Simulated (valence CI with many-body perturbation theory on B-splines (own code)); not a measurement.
# E1 line list for Lv CX

Computed by relativistic CI+MBPT: five valence electrons over a frozen Dirac-Fock core [He], radial functions for each j: 9 s, 9 p, 8 d, 6 f, 3 g, 1 h, with the one-electron correlation potential Σ1 (screened to all orders), the two-electron term Σ2, the three-electron term Σ3, Breit, model QED; selected single and double excitations, second order for the rest (own B-spline code, finite nucleus).

No measured spectrum was set against this ion. As an estimate, large intervals hold to a few tenths of a per cent, small ones and those within an open d or f shell to about a per cent. Among the levels kept, up to 1400 cm⁻¹ of a level comes from second order outside the variational space, and about a tenth of that is noise between levels of different J, which matters for small intervals. The start configuration was taken from a lighter ion of the sequence.

Lines 101 to 150 of 232 in falling wavelength, among levels below 297110 × 10³ cm⁻¹, chosen from the strongest by gf and those to the six lowest levels. Wavelengths and rates use the calculated energies. Electric multipoles are in the length gauge, E1 and E2 with the static RPA response of the core. Weak lines are less certain than strong ones. Lines between different terms over intervals too small for the method are left out, as are lines whose strength nearly cancels. The highest levels of a list are the least certain.

Levels are named by their leading jj configuration (3d3/2^4 stands for four electrons in 3d with j = 3/2), which in mixed levels can hold well under half, so a name can repeat and another be missing. Letters in brackets count levels of one name in rising energy.

| λ vac (nm) | Upper | Lower | A (s⁻¹) | log gf | Branch % |
| --- | --- | --- | --- | --- | --- |
| 0.1995 | (2s^2 2p1/2^2 3s) J=1/2 | (2s^2 2p1/2 2p3/2^2) J=1/2 | 1.28e+09 | -5.82 | 0.0 |
| 0.1954 | (2s^2 2p1/2^2 3s) J=1/2 | (2s^2 2p1/2 2p3/2^2) J=3/2 | 1.56e+09 | -5.75 | 0.0 |
| 0.1813 | (2s^2 2p1/2^2 4p1/2) J=1/2 | (2s^2 2p1/2^2 3d3/2) J=3/2 | 2.71e+14 | -0.57 | 24.8 |
| 0.1791 | (2s^2 2p1/2^2 4s) J=1/2 | (2s^2 2p1/2^2 3p3/2) J=3/2 | 6.88e+14 | -0.18 | 39.9 |
| 0.1605 | (2s^2 2p1/2^2 4p3/2) J=3/2 | (2s^2 2p1/2^2 3d5/2) J=5/2 | 9.24e+13 | -0.85 | 37.8 |
| 0.1524 | (2s^2 2p1/2^2 4f5/2) J=5/2 | (2s^2 2p1/2^2 3d5/2) J=5/2 | 1.30e+14 | -0.57 | 5.8 |
| 0.1497 | (2s^2 2p1/2^2 4f7/2) J=7/2 | (2s^2 2p1/2^2 3d5/2) J=5/2 | 2.00e+15 | 0.73 | 94.8 |
| 0.1460 | (2s^2 2p1/2^2 4p3/2) J=3/2 | (2s^2 2p1/2^2 3d3/2) J=3/2 | 6.74e+12 | -2.06 | 2.8 |
| 0.1425 | (2s^2 2p1/2^2 4d3/2) J=3/2 | (2s^2 2p1/2^2 3p3/2) J=3/2 | 1.90e+14 | -0.64 | 15.2 |
| 0.1393 | (2s^2 2p1/2^2 4f5/2) J=5/2 | (2s^2 2p1/2^2 3d3/2) J=3/2 | 2.04e+15 | 0.55 | 91.6 |
| 0.1373 | (2s^2 2p1/2^2 4d5/2) J=5/2 | (2s^2 2p1/2^2 3p3/2) J=3/2 | 9.92e+14 | 0.23 | 23.8 |
| 0.1301 | (2s^2 2p1/2 2p3/2 3p1/2) J=5/2 | (2s^2 2p1/2^2 3d3/2) J=3/2 | 2.66e+11 | -3.39 | 0.8 |
| 0.1269 | (2s^2 2p1/2^2 3p3/2) J=3/2 | (2s 2p1/2^2 2p3/2^2) J=1/2 | 3.12e+10 | -4.52 | 0.0 |
| 0.1242 | (2s^2 2p1/2^2 3p3/2) J=3/2 | (2s 2p1/2^2 2p3/2^2) J=5/2 | 6.40e+10 | -4.23 | 0.0 |
| 0.1173 | (2s^2 2p1/2^2 3d3/2) J=3/2 | (2s^2 2p1/2 2p3/2^2) J=1/2 | 8.65e+08 | -6.15 | 0.0 |
| 0.1159 | (2s^2 2p1/2^2 3d3/2) J=3/2 | (2s^2 2p1/2 2p3/2^2) J=5/2 | 2.32e+09 | -5.73 | 0.0 |
| 0.1159 | (2s^2 2p1/2^2 3d3/2) J=3/2 | (2s^2 2p1/2 2p3/2^2) J=3/2 | 8.47e+09 | -5.17 | 0.0 |
| 0.1132 | (2s^2 2p1/2^2 4s) J=1/2 | (2s^2 2p1/2^2 3p1/2) J=1/2 | 1.62e+14 | -1.21 | 9.4 |
| 0.1108 | (2s^2 2p1/2^2 4p1/2) J=1/2 | (2s^2 2p1/2^2 3s) J=1/2 | 8.10e+14 | -0.53 | 74.1 |
| 0.1082 | (2s^2 2p1/2^2 3d5/2) J=5/2 | (2s^2 2p1/2 2p3/2^2) J=5/2 | 1.33e+09 | -5.85 | 0.0 |
| 0.1081 | (2s^2 2p1/2^2 3d5/2) J=5/2 | (2s^2 2p1/2 2p3/2^2) J=3/2 | 9.82e+08 | -5.99 | 0.0 |
| 0.1063 | (2s^2 2p1/2^2 5p1/2) J=1/2 | (2s^2 2p1/2^2 3d3/2) J=3/2 | 1.01e+14 | -1.46 | 12.7 |
| 0.1052 | (2s^2 2p1/2^2 5s) J=1/2 | (2s^2 2p1/2^2 3p3/2) J=3/2 | 2.78e+14 | -1.03 | 27.6 |
| 0.09739 | (2s^2 2p1/2^2 4d3/2) J=3/2 | (2s^2 2p1/2^2 3p1/2) J=1/2 | 4.97e+14 | -0.55 | 39.8 |
| 0.09650 | (2s^2 2p1/2^2 4p3/2) J=3/2 | (2s^2 2p1/2^2 3s) J=1/2 | 7.35e+13 | -1.39 | 30.1 |
| 0.09455 | (2s^2 2p3/2^3) J=3/2 | (2s 2p1/2^2 2p3/2^2) J=3/2 | 2.17e+13 | -1.93 | 34.2 |
| 0.09452 | (2s^2 2p3/2^3) J=3/2 | (2s 2p1/2^2 2p3/2^2) J=1/2 | 5.32e+12 | -2.55 | 8.4 |
| 0.09298 | (2s^2 2p3/2^3) J=3/2 | (2s 2p1/2^2 2p3/2^2) J=5/2 | 5.73e+12 | -2.53 | 9.0 |
| 0.09151 | (2s^2 2p1/2 2p3/2 3s) J=3/2 [a] | (2s^2 2p1/2^2 3p1/2) J=1/2 | 1.75e+11 | -4.06 | 0.0 |
| 0.09138 | (2s^2 2p1/2 2p3/2 3s) J=1/2 | (2s^2 2p1/2^2 3p1/2) J=1/2 | 8.25e+11 | -3.69 | 0.0 |
| 0.09134 | (2s^2 2p1/2 2p3/2 3s) J=3/2 [b] | (2s^2 2p1/2^2 3p1/2) J=1/2 | 2.08e+12 | -2.98 | 0.1 |
| 0.08930 | (2s^2 2p1/2 2p3/2 3p1/2) J=1/2 | (2s^2 2p1/2^2 3s) J=1/2 | 6.97e+11 | -3.78 | 1.8 |
| 0.08929 | (2s^2 2p1/2 2p3/2 3p1/2) J=3/2 [a] | (2s^2 2p1/2^2 3s) J=1/2 | 5.55e+11 | -3.58 | 1.5 |
| 0.08841 | (2s^2 2p1/2 2p3/2 3p1/2) J=3/2 [b] | (2s^2 2p1/2^2 3s) J=1/2 | 8.92e+12 | -2.38 | 7.9 |
| 0.08730 | (2s 2p1/2 2p3/2^3) J=3/2 [a] | (2s^2 2p1/2 2p3/2^2) J=1/2 | 6.70e+12 | -2.51 | 0.5 |
| 0.08714 | (2s 2p1/2^2 2p3/2^2) J=5/2 | (2s^2 2p1/2^2 2p3/2) J=3/2 | 4.68e+14 | -0.49 | 99.9 |
| 0.08706 | (2s 2p1/2^2 2p3/2 3p1/2) J=3/2 [a] | (2s^2 2p1/2^2 3p1/2) J=1/2 | 1.57e+12 | -3.15 | 0.1 |
| 0.08675 | (2s 2p1/2^2 2p3/2 3s) J=3/2 [a] | (2s^2 2p1/2^2 3s) J=1/2 | 1.70e+14 | -1.11 | 5.3 |
| 0.08654 | (2s 2p1/2 2p3/2^3) J=3/2 [a] | (2s^2 2p1/2 2p3/2^2) J=5/2 | 6.65e+13 | -1.52 | 4.5 |
| 0.08649 | (2s 2p1/2 2p3/2^3) J=3/2 [a] | (2s^2 2p1/2 2p3/2^2) J=3/2 | 1.39e+15 | -0.20 | 93.6 |
| 0.08636 | (2s 2p1/2 2p3/2^3) J=5/2 | (2s^2 2p1/2 2p3/2^2) J=5/2 | 1.36e+15 | -0.04 | 92.8 |
| 0.08631 | (2s 2p1/2 2p3/2^3) J=5/2 | (2s^2 2p1/2 2p3/2^2) J=3/2 | 9.46e+13 | -1.20 | 6.5 |
| 0.08618 | (2p1/2^2 2p3/2^3) J=3/2 | (2s 2p1/2^2 2p3/2^2) J=3/2 | 2.89e+15 | 0.11 | 66.3 |
| 0.08616 | (2p1/2^2 2p3/2^3) J=3/2 | (2s 2p1/2^2 2p3/2^2) J=1/2 | 7.07e+14 | -0.50 | 16.2 |
| 0.08612 | (2s 2p1/2 2p3/2^3) J=3/2 [b] | (2s^2 2p1/2 2p3/2^2) J=1/2 | 9.46e+14 | -0.38 | 27.1 |
| 0.08608 | (2s 2p1/2 2p3/2^3) J=1/2 | (2s^2 2p1/2 2p3/2^2) J=1/2 | 9.72e+14 | -0.67 | 27.6 |
| 0.08603 | (2s 2p1/2^2 2p3/2 3p1/2) J=1/2 | (2s^2 2p1/2^2 3p1/2) J=1/2 | 1.97e+15 | -0.36 | 29.5 |
| 0.08602 | (2s 2p1/2^2 2p3/2 3p1/2) J=3/2 [b] | (2s^2 2p1/2^2 3p1/2) J=1/2 | 1.96e+15 | -0.06 | 40.8 |
| 0.08599 | (2s 2p1/2^2 2p3/2 3s) J=1/2 | (2s^2 2p1/2^2 3s) J=1/2 | 1.96e+15 | -0.36 | 38.5 |
| 0.08584 | (2s 2p1/2^2 2p3/2^2) J=1/2 | (2s^2 2p1/2^2 2p3/2) J=3/2 | 1.51e+15 | -0.48 | 100.0 |

Problem. How does gf follow from A for the line at 0.1497 nm?

Solution. gf = 1.4992 × (2J+1)_upper × A / σ², with σ = 66786614 cm⁻¹ and 2J+1 = 8: gf = 5.38.

Cost: the run behind this needed 2.6 min of wall time on one thread of AMD EPYC 7R43 (Zen 3). The host was shared with other jobs, which can slow a run.
